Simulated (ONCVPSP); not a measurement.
## Logarithmic derivatives: Np (Z = 93), ONCV

- Element: neptunium (Np)
- Generator: ONCVPSP 4.0.1
- Type: optimised norm-conserving Vanderbilt (ONCV)
- Functional: BLYP
- Relativity: scalar-relativistic
- Frozen core: [Xe] 4f14 5d10
- Valence charge: 15
- Reference configuration: 5f4 6s2 6p6 6d1 7s2
- Partial waves: 6s+7s: rc 2.15 bohr, ncon 3, nbas 7, qcut 6.2 1/bohr, 2 projectors; 6p: rc 2.85 bohr, ncon 4, nbas 8, qcut 5.4 1/bohr, 2 projectors, debl 1.4 Ha; 6d: rc 4.00 bohr, ncon 4, nbas 9, qcut 3.4 1/bohr, 2 projectors, debl 3.2 Ha; 5f: rc 1.60 bohr, ncon 3, nbas 8, qcut 10.6 1/bohr, 2 projectors, debl 1.9 Ha
- Local potential: polynomial inside 1.60 bohr (lpopt 5, dvloc0 0 Ha)
- Core correction: Teter function, fcfact 3.75, rcfact 1.6

The phase is arctan(r·R′/R) of the radial function R(r), unwrapped; energies in Ha, scanned from -3 to 5 Ha. A pole is an energy at which the radial function vanishes at the test radius. The pseudo phase is shifted by a multiple of π to meet the all-electron one at the reference energy, and phase errors are pseudo minus all-electron; the curves can meet again beyond the range given. Levels narrower than the energy grid can be missing from the lists of poles.

A narrow feature of the pseudo curve, probably an extra level, lies near 0.64 Ha in the s channel; the grid steps over it, so the window and error are not given (n/a).

**Question.** For each channel, where are the poles, and over which energies does the pseudopotential scatter like the atom?

**Answer.**

```csv
channel,radius (bohr),reference energy (Ha),"poles, all-electron","poles, pseudo",unbroken range about the reference energy with phases within 0.05 rad,phase error 1 Ha above the reference energy (rad)
s,2.19,-0.15,"-1.47, 4.56","-1.47, 4.50",n/a,n/a
p,2.89,-0.87,"-0.73, 2.41","-0.73, 2.31, 3.41",below 2.7,-0.000
d,4.07,-0.08,"0.06, 1.45, 3.70","0.07, 1.55, 3.77",below 0.3,+0.073
f,1.62,-0.15,0.85,0.85,the whole range,+0.000
```

Note: ghosts flagged at negative energy: d at -4523.7 eV; GHOST(+) flagged for s at 18.2 eV, p at 82.9 eV. A true bound ghost makes a file unfit for plane-wave use.

Phases in the p channel:

| E (Ha) | all-electron | pseudo |
| --- | --- | --- |
| -2.98 | 1.387 | 1.387 |
| -2.76 | 1.376 | 1.376 |
| -2.54 | 1.363 | 1.363 |
| -2.32 | 1.347 | 1.346 |
| -2.10 | 1.325 | 1.325 |
| -1.88 | 1.295 | 1.295 |
| -1.66 | 1.250 | 1.250 |
| -1.44 | 1.167 | 1.167 |
| -1.22 | 0.934 | 0.934 |
| -1.00 | -0.590 | -0.590 |
| -0.78 | -1.511 | -1.511 |
| -0.56 | -1.694 | -1.694 |
| -0.34 | -1.803 | -1.804 |
| -0.12 | -1.918 | -1.918 |
| 0.10 | -2.091 | -2.091 |
| 0.32 | -2.447 | -2.447 |
| 0.54 | -3.234 | -3.234 |
| 0.76 | -3.978 | -3.979 |
| 0.98 | -4.301 | -4.302 |
| 1.20 | -4.452 | -4.454 |
| 1.42 | -4.539 | -4.541 |
| 1.64 | -4.596 | -4.599 |
| 1.86 | -4.638 | -4.642 |
| 2.08 | -4.671 | -4.678 |
| 2.30 | -4.699 | -4.711 |
| 2.52 | -4.725 | -4.748 |
| 2.74 | -4.751 | -4.804 |
| 2.96 | -4.777 | -5.051 |
| 3.18 | -4.807 | -7.724 |
| 3.40 | -4.844 | -7.852 |
| 3.62 | -4.896 | -7.902 |
| 3.84 | -4.977 | -7.944 |
| 4.06 | -5.135 | -7.990 |
| 4.28 | -5.570 | -8.055 |
| 4.50 | -6.706 | -8.167 |
| 4.72 | -7.343 | -8.430 |
| 4.94 | -7.550 | -9.313 |

The phases are scanned on a grid, which can step over a narrow ghost, so a range of agreement may be shorter than given.

Cost: the ONCVPSP run behind this took 8.8 s of wall time on one thread (processor not recorded).
